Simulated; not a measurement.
# Nudged elastic band run: F2H8O2SiW

input.yaml

```yaml
crystal:
  periodic: [false, false, false]
  atoms:
    - { symbol: W, position_ang: [-0.108023, 0.145901, 0.289998] }
    - { symbol: O, position_ang: [-0.963381, -0.561534, 1.755641] }
    - { symbol: H, position_ang: [-1.195606, -1.181332, 2.464526] }
    - { symbol: H, position_ang: [1.044675, -1.123511, 0.433293] }
    - { symbol: F, position_ang: [-0.601913, 2.07377, 0.44937] }
    - { symbol: H, position_ang: [-1.437785, -0.097031, -0.74167] }
    - { symbol: H, position_ang: [-0.194703, -1.356724, -0.516199] }
    - { symbol: F, position_ang: [0.989238, 0.639011, -1.142347] }
    - { symbol: O, position_ang: [1.453579, 1.287729, 1.596705] }
    - { symbol: Si, position_ang: [3.170469, 1.236201, 1.693543] }
    - { symbol: H, position_ang: [3.491966, -0.053356, 2.378336] }
    - { symbol: H, position_ang: [3.776891, 1.29437, 0.324564] }
    - { symbol: H, position_ang: [3.614393, 2.414622, 2.511221] }
    - { symbol: H, position_ang: [0.9949, 2.151385, 1.430918] }
basis:
  gaussian: { orbitals: def2-SVP }
hamiltonian:
  xc: pbe
neb:
  order_check: false
  images: 5
  f_tol: 0.03
  max_iterations: 60
  final_atoms:
    - { symbol: W, position_ang: [0.24290057, 0.15364594, 0.09230916] }
    - { symbol: O, position_ang: [-1.09946891, 0.60222925, 1.98606133] }
    - { symbol: H, position_ang: [-1.29680702, 1.53224593, 1.72084064] }
    - { symbol: H, position_ang: [0.96798551, 0.33925983, -1.43161894] }
    - { symbol: F, position_ang: [-0.62524778, 1.93622553, -0.08987101] }
    - { symbol: H, position_ang: [0.44310461, -1.35779167, 0.89160848] }
    - { symbol: H, position_ang: [1.09420885, -1.19552383, -0.5238747] }
    - { symbol: F, position_ang: [-1.27444162, -0.63266097, -0.64891199] }
    - { symbol: O, position_ang: [1.78304353, 0.73152394, 0.9588252] }
    - { symbol: Si, position_ang: [3.33095256, 0.98042492, 1.62492251] }
    - { symbol: H, position_ang: [3.99762432, -0.348339, 1.81030788] }
    - { symbol: H, position_ang: [4.1049445, 1.85146504, 0.68427191] }
    - { symbol: H, position_ang: [3.14091085, 1.66315174, 2.94756847] }
    - { symbol: H, position_ang: [-0.77500996, 0.61364436, 2.90546007] }
  initial_path:
    images:
      - { positions_ang: [[-0.108023, 0.145901, 0.289998], [-0.963381, -0.561534, 1.755641], [-1.195606, -1.181332, 2.464526], [1.044675, -1.123511, 0.433293], [-0.601913, 2.07377, 0.44937], [-1.437785, -0.097031, -0.74167], [-0.194703, -1.356724, -0.516199], [0.989238, 0.639011, -1.142347], [1.453579, 1.287729, 1.596705], [3.170469, 1.236201, 1.693543], [3.491966, -0.053356, 2.378336], [3.776891, 1.29437, 0.324564], [3.614393, 2.414622, 2.511221], [0.9949, 2.151385, 1.430918]] }
      - { positions_ang: [[-0.06316406, 0.10699313, 0.17916201], [-0.66252861, -0.37211056, 1.91899813], [-1.12635622, -0.87413677, 2.4913711], [1.27810722, -0.75072378, 0.29645286], [-0.38035591, 2.00875336, 0.29191712], [-1.52247801, -0.04351929, -0.53037751], [-0.13217085, -1.46794848, -0.36435251], [0.69187292, 0.44177621, -1.39192263], [1.46917284, 1.36715186, 1.30956896], [3.05587689, 1.21112562, 1.69558739], [3.36391207, -0.12538597, 2.12576514], [3.84766743, 1.49998881, 0.62761742], [3.25533649, 2.11762211, 2.70213384], [0.95980781, 1.74991475, 1.57597769]] }
      - { positions_ang: [[-0.01830513, 0.06808526, 0.06832602], [-0.36167623, -0.18268712, 2.08235525], [-1.05710644, -0.56694153, 2.5182162], [1.51153943, -0.37793657, 0.15961272], [-0.15879883, 1.94373672, 0.13446424], [-1.60717102, 0.00999242, -0.31908502], [-0.06963869, -1.57917296, -0.21250603], [0.39450783, 0.24454142, -1.64149826], [1.48476668, 1.44657471, 1.02243291], [2.94128478, 1.18605023, 1.69763179], [3.23585814, -0.19741595, 1.87319428], [3.91844387, 1.70560762, 0.93067083], [2.89627998, 1.82062222, 2.89304667], [0.92471562, 1.3484445, 1.72103739]] }
      - { positions_ang: [[0.02655381, 0.02917739, -0.04250997], [-0.06082384, 0.00673632, 2.24571238], [-0.98785667, -0.2597463, 2.5450613], [1.74497165, -0.00514935, 0.02277258], [0.06275826, 1.87872008, -0.02298863], [-1.69186403, 0.06350413, -0.10779252], [-0.00710654, -1.69039743, -0.06065954], [0.09714275, 0.04730663, -1.89107389], [1.50036052, 1.52599757, 0.73529687], [2.82669267, 1.16097485, 1.69967618], [3.10780421, -0.26944592, 1.62062342], [3.9892203, 1.91122644, 1.23372425], [2.53722347, 1.52362234, 3.08395951], [0.88962344, 0.94697425, 1.86609708]] }
      - { positions_ang: [[0.0986694, 0.0706669, 0.00242974], [-0.40703887, 0.20523397, 2.15916203], [-1.09084012, 0.33758445, 2.27032108], [1.48597627, 0.10965371, -0.4620246], [-0.16657709, 1.89788856, -0.04528276], [-0.98020781, -0.41026114, 0.22534114], [0.35999859, -1.52543956, -0.2150646], [-0.36005204, -0.17934923, -1.47701992], [1.59458819, 1.26117302, 0.80980631], [2.9947793, 1.10079154, 1.67475829], [3.40441091, -0.29574361, 1.68385157], [4.02779504, 1.89130597, 1.05057347], [2.73845259, 1.57013214, 3.03849583], [0.33474564, 0.83586429, 2.21255141]] }
      - { positions_ang: [[0.17078498, 0.11215642, 0.04736945], [-0.75325389, 0.40373161, 2.07261168], [-1.19382357, 0.93491519, 1.99558086], [1.22698089, 0.22445677, -0.94682177], [-0.39591243, 1.91705704, -0.06757688], [-0.2685516, -0.88402641, 0.55847481], [0.72710372, -1.36048169, -0.36946965], [-0.81724683, -0.4060051, -1.06296596], [1.68881586, 0.99634848, 0.88431575], [3.16286593, 1.04060823, 1.6498404], [3.70101762, -0.32204131, 1.74707973], [4.06636977, 1.8713855, 0.86742269], [2.93968172, 1.61664194, 2.99303215], [-0.22013216, 0.72475433, 2.55900574]] }
      - { positions_ang: [[0.24290057, 0.15364594, 0.09230916], [-1.09946891, 0.60222925, 1.98606133], [-1.29680702, 1.53224593, 1.72084064], [0.96798551, 0.33925983, -1.43161894], [-0.62524778, 1.93622553, -0.08987101], [0.44310461, -1.35779167, 0.89160848], [1.09420885, -1.19552383, -0.5238747], [-1.27444162, -0.63266097, -0.64891199], [1.78304353, 0.73152394, 0.9588252], [3.33095256, 0.98042492, 1.62492251], [3.99762432, -0.348339, 1.81030788], [4.1049445, 1.85146504, 0.68427191], [3.14091085, 1.66315174, 2.94756847], [-0.77500996, 0.61364436, 2.90546007]] }
```

Run as:

```bash
$ dft run input.yaml --threads 4 --pin off --max-ram 5120MiB --backend cpu --events-out ev --progress --plain --runs-dir out
```

Output, in part (warnings, iteration lines, the closing report on the highest movable image, with atoms numbered from 0):

```
NEB end point (image 0): max|allowed force component| = 2.655e-2 eV/Å (the criterion of neb.relax_end_points is 1.000e-2)
NEB end point (image 6): max|allowed force component| = 1.906e-2 eV/Å (the criterion of neb.relax_end_points is 1.000e-2)
NEB iter   1: max|band force component| = 3.733e1 eV/Å  barrier→ = 15.4898 eV  barrier← = 15.6404 eV  Δτ_max = 0.2000 Å  (298 SCF iters)
NEB iter   2: max|band force component| = 9.680e0 eV/Å  barrier→ = 5.6678 eV  barrier← = 5.8184 eV  Δτ_max = 0.2000 Å  (216 SCF iters)
NEB iter   3: max|band force component| = 5.173e0 eV/Å  barrier→ = 2.9772 eV  barrier← = 3.1279 eV  Δτ_max = 0.2000 Å  (199 SCF iters)
NEB iter   4: max|band force component| = 3.278e0 eV/Å  barrier→ = 1.7557 eV  barrier← = 1.9064 eV  Δτ_max = 0.2000 Å  (208 SCF iters)
NEB iter   5: max|band force component| = 1.273e0 eV/Å  barrier→ = 1.0888 eV  barrier← = 1.2395 eV  Δτ_max = 0.1356 Å  (182 SCF iters)
NEB iter   6: max|band force component| = 1.118e0 eV/Å  barrier→ = 0.9447 eV  barrier← = 1.0954 eV  Δτ_max = 0.2000 Å  (179 SCF iters)
NEB iter   7: max|band force component| = 3.886e0 eV/Å  barrier→ = 0.8905 eV  barrier← = 1.0412 eV  Δτ_max = 0.1004 Å  (182 SCF iters)
NEB iter   8: max|band force component| = 5.524e-1 eV/Å  barrier→ = 0.7890 eV  barrier← = 0.9397 eV  Δτ_max = 0.2000 Å  (181 SCF iters)
NEB iter   9: max|band force component| = 7.250e-1 eV/Å  barrier→ = 0.6447 eV  barrier← = 0.7954 eV  Δτ_max = 0.1006 Å  (189 SCF iters)
NEB iter  10: max|band force component| = 4.081e-1 eV/Å  barrier→ = 0.5608 eV  barrier← = 0.7115 eV  CI = image 3  Δτ_max = 0.2000 Å  (171 SCF iters)
NEB iter  11: max|band force component| = 4.596e-1 eV/Å  barrier→ = 0.7367 eV  barrier← = 0.8874 eV  CI = image 3  Δτ_max = 0.1006 Å  (188 SCF iters)
NEB iter  12: max|band force component| = 4.355e-1 eV/Å  barrier→ = 0.7956 eV  barrier← = 0.9463 eV  CI = image 3  Δτ_max = 0.1007 Å  (174 SCF iters)
NEB iter  13: max|band force component| = 3.625e-1 eV/Å  barrier→ = 0.8585 eV  barrier← = 1.0092 eV  CI = image 3  Δτ_max = 0.1009 Å  (183 SCF iters)
NEB iter  14: max|band force component| = 3.302e-1 eV/Å  barrier→ = 0.8777 eV  barrier← = 1.0284 eV  CI = image 3  Δτ_max = 0.1013 Å  (184 SCF iters)
NEB iter  15: max|band force component| = 2.904e-1 eV/Å  barrier→ = 0.8781 eV  barrier← = 1.0287 eV  CI = image 3  Δτ_max = 0.1002 Å  (181 SCF iters)
NEB iter  16: max|band force component| = 3.924e-1 eV/Å  barrier→ = 0.8316 eV  barrier← = 0.9823 eV  CI = image 3  Δτ_max = 0.0500 Å  (173 SCF iters)
NEB iter  17: max|band force component| = 5.095e-1 eV/Å  barrier→ = 0.8310 eV  barrier← = 0.9817 eV  CI = image 3  Δτ_max = 0.0500 Å  (171 SCF iters)
NEB iter  18: max|band force component| = 3.575e-1 eV/Å  barrier→ = 0.8198 eV  barrier← = 0.9705 eV  CI = image 3  Δτ_max = 0.0996 Å  (171 SCF iters)
NEB iter  19: max|band force component| = 2.197e-1 eV/Å  barrier→ = 0.8034 eV  barrier← = 0.9541 eV  CI = image 3  Δτ_max = 0.1993 Å  (177 SCF iters)
NEB iter  20: max|band force component| = 2.347e-1 eV/Å  barrier→ = 0.7961 eV  barrier← = 0.9468 eV  CI = image 3  Δτ_max = 0.0992 Å  (173 SCF iters)
NEB iter  21: max|band force component| = 1.982e-1 eV/Å  barrier→ = 0.7844 eV  barrier← = 0.9351 eV  CI = image 3  Δτ_max = 0.1004 Å  (168 SCF iters)
NEB iter  22: max|band force component| = 2.458e-1 eV/Å  barrier→ = 0.7786 eV  barrier← = 0.9293 eV  CI = image 3  Δτ_max = 0.0500 Å  (169 SCF iters)
NEB iter  23: max|band force component| = 2.003e-1 eV/Å  barrier→ = 0.7765 eV  barrier← = 0.9272 eV  CI = image 3  Δτ_max = 0.1002 Å  (173 SCF iters)
NEB iter  24: max|band force component| = 1.175e-1 eV/Å  barrier→ = 0.7690 eV  barrier← = 0.9197 eV  CI = image 3  Δτ_max = 0.1002 Å  (170 SCF iters)
NEB iter  25: max|band force component| = 7.575e-2 eV/Å  barrier→ = 0.7647 eV  barrier← = 0.9154 eV  CI = image 3  Δτ_max = 0.0996 Å  (168 SCF iters)
NEB iter  26: max|band force component| = 1.095e-1 eV/Å  barrier→ = 0.7618 eV  barrier← = 0.9125 eV  CI = image 3  Δτ_max = 0.0500 Å  (170 SCF iters)
NEB iter  27: max|band force component| = 1.015e-1 eV/Å  barrier→ = 0.7602 eV  barrier← = 0.9109 eV  CI = image 3  Δτ_max = 0.0502 Å  (168 SCF iters)
NEB iter  28: max|band force component| = 7.514e-2 eV/Å  barrier→ = 0.7588 eV  barrier← = 0.9095 eV  CI = image 3  Δτ_max = 0.0501 Å  (171 SCF iters)
NEB iter  29: max|band force component| = 9.045e-2 eV/Å  barrier→ = 0.7577 eV  barrier← = 0.9084 eV  CI = image 3  Δτ_max = 0.0251 Å  (171 SCF iters)
NEB iter  30: max|band force component| = 8.032e-2 eV/Å  barrier→ = 0.7571 eV  barrier← = 0.9078 eV  CI = image 3  Δτ_max = 0.0250 Å  (169 SCF iters)
NEB iter  31: max|band force component| = 6.114e-2 eV/Å  barrier→ = 0.7566 eV  barrier← = 0.9073 eV  CI = image 3  Δτ_max = 0.0250 Å  (171 SCF iters)
NEB iter  32: max|band force component| = 3.967e-2 eV/Å  barrier→ = 0.7560 eV  barrier← = 0.9067 eV  CI = image 3  Δτ_max = 0.0251 Å  (171 SCF iters)
NEB iter  33: max|band force component| = 2.766e-2 eV/Å  barrier→ = 0.7555 eV  barrier← = 0.9062 eV  CI = image 3  Δτ_max = 0.0000 Å  (346 SCF iters)
Total energy: -19341.86438086 eV, -710.8004056100 hartree
Atom 0 at     0.184049     0.412412     0.021385 Å, force    -0.001800     0.004936    -0.003349 eV/Å
Atom 1 at    -0.453302    -0.047867     1.947262 Å, force     0.011164    -0.009538    -0.001462 eV/Å
Atom 2 at    -1.328028    -0.269368     2.309687 Å, force    -0.001039     0.003804     0.001196 eV/Å
Atom 3 at     1.400898    -0.805159    -0.019099 Å, force     0.001514     0.000979     0.001630 eV/Å
Atom 4 at    -0.279904     2.249245    -0.359752 Å, force    -0.001701     0.000390    -0.000089 eV/Å
Atom 5 at    -1.417269    -0.105782    -0.066447 Å, force     0.000443    -0.001740    -0.000192 eV/Å
Atom 6 at    -0.079288    -1.254914    -0.269558 Å, force     0.001962     0.000231    -0.001356 eV/Å
Atom 7 at     0.476830     0.376612    -1.818286 Å, force    -0.000017    -0.000239     0.002745 eV/Å
Atom 8 at     1.366871     1.121373     1.611755 Å, force    -0.015672     0.025140    -0.004572 eV/Å
Atom 9 at     3.068516     1.135312     1.780017 Å, force     0.006954    -0.007349     0.002830 eV/Å
Atom 10 at     3.583106    -0.251617     2.038369 Å, force    -0.002091    -0.001759     0.003472 eV/Å
Atom 11 at     3.647953     1.686959     0.512590 Å, force     0.000933    -0.005251    -0.001658 eV/Å
Atom 12 at     3.380703     2.030375     2.943626 Å, force     0.003069     0.000830    -0.002928 eV/Å
Atom 13 at     0.483564     0.591920     2.296351 Å, force    -0.003719    -0.010435     0.003733 eV/Å
Dipole moment:     0.083774    -0.159362     0.900661 e Å
```

The forces met the threshold. A vibrational analysis at the climbing image gives one clearly imaginary mode, 887i cm⁻¹: a first-order saddle point. The orbitals stay closed-shell, which can raise the energy where a bond breaks towards radicals; this wasn't checked here.

Final band (atoms are numbered from 1 in the order of the input):

```json
{"image": "0", "path coordinate (Å)": "0.00", "energy (eV)": "0.00", "O9–H14 (Å)": "0.99", "O2–H14 (Å)": "3.36"}
{"image": "1", "path coordinate (Å)": "1.30", "energy (eV)": "0.13", "O9–H14 (Å)": "0.98", "O2–H14 (Å)": "3.14"}
{"image": "2", "path coordinate (Å)": "2.61", "energy (eV)": "0.36", "O9–H14 (Å)": "0.98", "O2–H14 (Å)": "2.30"}
{"image": "3", "path coordinate (Å)": "3.91", "energy (eV)": "0.76", "O9–H14 (Å)": "1.24", "O2–H14 (Å)": "1.19"}
{"image": "4", "path coordinate (Å)": "6.10", "energy (eV)": "0.34", "O9–H14 (Å)": "1.95", "O2–H14 (Å)": "0.99"}
{"image": "5", "path coordinate (Å)": "8.29", "energy (eV)": "0.15", "O9–H14 (Å)": "2.34", "O2–H14 (Å)": "0.98"}
{"image": "6", "path coordinate (Å)": "10.48", "energy (eV)": "-0.15", "O9–H14 (Å)": "3.22", "O2–H14 (Å)": "0.98"}
```

Time of the run: 7.2 min on 4 threads of Arm Neoverse V2, on a shared host, peak memory 0.22 GiB.
